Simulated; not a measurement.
Computed with an electronic-structure code on PBE0-D4/def2-TZVP structures; ΔE is electronic, products minus reactants. CCSD(T)/CBS is the MP2 limit (def2-TZVPP, def2-QZVPP) plus CCSD(T) − MP2 in def2-TZVPP, frozen cores. This one scheme is used for every species. DFT in def2-TZVPP. B3LYP here is the variant with VWN-RPA as its local correlation; programs differ in this. HSE06 is defined as in plane-wave codes. One conformer a species, not always the lowest. Close contacts that the SMILES don't draw, and that count in the energies: S···B 2.12 Å in `CB[SiH](C)S`.

`CB[SiH](C)S` + NH₃ → `CB[SiH](C)N` + H₂S  (ligand exchange at the Si–S bond)

```json
{"level": "LDA (SPW92)", "ΔE (kJ/mol)": "54.6", "difference from CCSD(T)/CBS": "35.4"}
{"level": "PBE-D4", "ΔE (kJ/mol)": "46.9", "difference from CCSD(T)/CBS": "27.7"}
{"level": "revPBE-D4", "ΔE (kJ/mol)": "46.7", "difference from CCSD(T)/CBS": "27.5"}
{"level": "BLYP-D4", "ΔE (kJ/mol)": "21.7", "difference from CCSD(T)/CBS": "2.5"}
{"level": "r2SCAN-D4", "ΔE (kJ/mol)": "31.4", "difference from CCSD(T)/CBS": "12.2"}
{"level": "B97M-V", "ΔE (kJ/mol)": "24.4", "difference from CCSD(T)/CBS": "5.2"}
{"level": "PBE0-D4", "ΔE (kJ/mol)": "35.9", "difference from CCSD(T)/CBS": "16.7"}
{"level": "r2SCANh-D4", "ΔE (kJ/mol)": "29.3", "difference from CCSD(T)/CBS": "10.1"}
{"level": "r2SCAN0-D4", "ΔE (kJ/mol)": "26.3", "difference from CCSD(T)/CBS": "7.1"}
{"level": "HSE06-D4", "ΔE (kJ/mol)": "36.3", "difference from CCSD(T)/CBS": "17.1"}
{"level": "BHLYP-D4", "ΔE (kJ/mol)": "-0.2", "difference from CCSD(T)/CBS": "-19.4"}
{"level": "CAM-B3LYP-D4", "ΔE (kJ/mol)": "3.7", "difference from CCSD(T)/CBS": "-15.5"}
{"level": "ωB97X-V", "ΔE (kJ/mol)": "12.6", "difference from CCSD(T)/CBS": "-6.6"}
{"level": "ωB97M-V", "ΔE (kJ/mol)": "19.6", "difference from CCSD(T)/CBS": "0.4"}
{"level": "B2PLYP", "ΔE (kJ/mol)": "12.4", "difference from CCSD(T)/CBS": "-6.8"}
{"level": "PBE-QIDH", "ΔE (kJ/mol)": "28.1", "difference from CCSD(T)/CBS": "8.9"}
{"level": "PBE", "ΔE (kJ/mol)": "42.0", "difference from CCSD(T)/CBS": "22.8"}
{"level": "BLYP", "ΔE (kJ/mol)": "11.3", "difference from CCSD(T)/CBS": "-7.9"}
{"level": "r2SCAN", "ΔE (kJ/mol)": "30.5", "difference from CCSD(T)/CBS": "11.3"}
{"level": "PBE0", "ΔE (kJ/mol)": "31.8", "difference from CCSD(T)/CBS": "12.6"}
{"level": "B3LYP", "ΔE (kJ/mol)": "5.9", "difference from CCSD(T)/CBS": "-13.3"}
{"level": "r2SCANh", "ΔE (kJ/mol)": "28.3", "difference from CCSD(T)/CBS": "9.1"}
{"level": "r2SCAN0", "ΔE (kJ/mol)": "25.1", "difference from CCSD(T)/CBS": "5.9"}
{"level": "HSE06", "ΔE (kJ/mol)": "32.3", "difference from CCSD(T)/CBS": "13.1"}
{"level": "BHLYP", "ΔE (kJ/mol)": "-8.1", "difference from CCSD(T)/CBS": "-27.3"}
{"level": "CAM-B3LYP", "ΔE (kJ/mol)": "-0.7", "difference from CCSD(T)/CBS": "-19.9"}
{"level": "LC-ωPBE", "ΔE (kJ/mol)": "17.3", "difference from CCSD(T)/CBS": "-1.9"}
{"level": "RPA@PBE/def2-TZVPP", "ΔE (kJ/mol)": "16.8", "difference from CCSD(T)/CBS": "-2.4"}
{"level": "MP2/def2-SVP", "ΔE (kJ/mol)": "29.6", "difference from CCSD(T)/CBS": "10.4"}
{"level": "CCSD/def2-SVP", "ΔE (kJ/mol)": "13.5", "difference from CCSD(T)/CBS": "-5.7"}
{"level": "CCSD(T)/def2-SVP", "ΔE (kJ/mol)": "22.6", "difference from CCSD(T)/CBS": "3.4"}
{"level": "HF/def2-TZVPP", "ΔE (kJ/mol)": "-43.2", "difference from CCSD(T)/CBS": "-62.4"}
{"level": "MP2/def2-TZVPP", "ΔE (kJ/mol)": "30.5", "difference from CCSD(T)/CBS": "11.3"}
{"level": "CCSD/def2-TZVPP", "ΔE (kJ/mol)": "6.2", "difference from CCSD(T)/CBS": "-13.0"}
{"level": "CCSD(T)/def2-TZVPP", "ΔE (kJ/mol)": "18.1", "difference from CCSD(T)/CBS": "-1.1"}
{"level": "HF/def2-QZVPP", "ΔE (kJ/mol)": "-45.0", "difference from CCSD(T)/CBS": "-64.2"}
{"level": "MP2/def2-QZVPP", "ΔE (kJ/mol)": "30.5", "difference from CCSD(T)/CBS": "11.3"}
{"level": "HF/CBS(def2)", "ΔE (kJ/mol)": "-45.2", "difference from CCSD(T)/CBS": "-64.4"}
{"level": "MP2/CBS(def2)", "ΔE (kJ/mol)": "31.6", "difference from CCSD(T)/CBS": "12.4"}
{"level": "CCSD/CBS(def2)", "ΔE (kJ/mol)": "7.3", "difference from CCSD(T)/CBS": "-11.9"}
{"level": "CCSD(T)/CBS", "ΔE (kJ/mol)": "19.2", "difference from CCSD(T)/CBS": "0"}
```

Largest T1 diagnostic among the species: 0.011.

From r2SCAN to r2SCAN0 (25 % exact exchange), in def2-TZVPP and without D4, ΔE moves by −5.4 kJ/mol. At CCSD(T), def2-SVP lies +3.4 kJ/mol from the extrapolated value and def2-TZVPP −1.1 kJ/mol.

CCSD(T)/CBS has its own doubt, a few kJ/mol and more with outer-core shells, so smaller differences from it don't rank the levels.

Wall-clock times of runs on species here (3 to 15 atoms): revPBE-D4/def2-TZVPP single point (4 runs), 0.15 to 4.5 s each; CAM-B3LYP-D4/def2-TZVPP single point (4 runs), 0.25 to 6 s each; B3LYP-D4/def2-TZVPP single point (4 runs), 0.25 to 8 s each; BHLYP-D4/def2-TZVPP single point (4 runs), 0.97 to 75 s each; wB97M-V/def2-TZVPP single point (4 runs), 0.7 to 18 s each; CCSD(T)/def2-TZVPP single point (4 runs), 0.3 s to 18 min each. They ran on 2 to 4 threads of AMD EPYC 7R13 or Arm Neoverse V2 (where recorded). Some hosts were shared, so the times are rough. The program was a development build.
